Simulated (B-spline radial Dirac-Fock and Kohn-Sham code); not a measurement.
**Core and valence levels of Lr³⁰⁺**

System: Lr³⁰⁺, configuration 1s2 2s2 2p6 3s2 3p6 3d10 4s2 4p6 4d10 4f14 5s2 5p6 5d5; nuclear rms radius 5.9465 fm (A = 266).

Model: Dirac-Fock energy differences between relaxed states, corrected for Breit and QED terms. Program: a B-spline atomic structure program. No correlation. Energies are counted from the vacuum level.

All terms are in eV, carry their sign (relaxation lowers the binding energy) and add up to the binding energy; ⟨r⟩ is the mean radius of the orbital in the initial state.

| subshell | −ε (Koopmans) | relaxation | Breit | QED | binding energy | ⟨r⟩ (bohr) |
| --- | --- | --- | --- | --- | --- | --- |
| 1s | 155065.7 | -101.92 | -719.20 | -385.77 | 153858.8 | 0.011 |
| 2s | 31213.8 | -54.89 | -95.55 | -69.03 | 30994.3 | 0.047 |
| 2p1/2 | 30235.1 | -61.74 | -158.41 | -9.83 | 30005.1 | 0.037 |
| 2p3/2 | 23398.9 | -52.86 | -75.99 | -9.91 | 23260.2 | 0.049 |
| 3s | 8891.7 | -26.22 | -20.20 | -16.10 | 8829.2 | 0.123 |
| 3p1/2 | 8441.4 | -28.11 | -33.54 | -2.79 | 8376.9 | 0.115 |
| 3p3/2 | 6804.1 | -23.52 | -15.21 | -2.82 | 6762.5 | 0.136 |
| 3d3/2 | 6113.7 | -27.50 | -14.30 | 1.00 | 6072.9 | 0.117 |
| 3d5/2 | 5808.8 | -26.08 | -9.63 | 0.29 | 5773.4 | 0.122 |
| 4s | 3070.9 | -8.00 | -5.31 | -4.50 | 3053.1 | 0.264 |
| 4p1/2 | 2858.7 | -8.30 | -8.76 | -0.68 | 2841.0 | 0.261 |
| 4p3/2 | 2398.2 | -6.33 | -3.55 | -0.73 | 2387.6 | 0.298 |
| 4d3/2 | 2066.6 | -6.90 | -2.98 | 0.30 | 2057.0 | 0.291 |
| 4d5/2 | 1985.4 | -6.35 | -1.78 | 0.12 | 1977.3 | 0.302 |
| 4f5/2 | 1551.5 | -7.48 | -0.69 | 0.32 | 1543.6 | 0.282 |
| 4f7/2 | 1528.6 | -7.18 | -0.14 | 0.24 | 1521.5 | 0.287 |
| 5s | 1328.7 | -1.25 | -1.65 | -1.37 | 1324.5 | 0.517 |
| 5p1/2 | 1231.0 | -1.27 | -2.58 | -0.19 | 1227.0 | 0.525 |
| 5p3/2 | 1091.4 | -0.91 | -1.04 | -0.21 | 1089.2 | 0.586 |
| 5d | 934.4 | -0.79 | -0.59 | 0.06 | 933.1 | 0.624 |

For the deepest level, K (1s), the Breit terms make up -0.467 % of the binding energy, QED -0.251 % and orbital relaxation -0.066 %.

Going to the tabulated ground configuration of the next ion removes an electron from O4,5 (5d), computed at 933.1 eV. NIST lists 922 ± 4 eV as the ionisation energy of this species (theoretical), -11.08 eV from the computed value. Where a p, d or f shell is open in either ion the computed value averages over both j values and all terms, while the table refers to the lowest levels; that difference holds spin-orbit splitting (largest in heavy or highly charged ions), term energies where several electrons share open shells, and correlation, and it can reach 10 % or more.
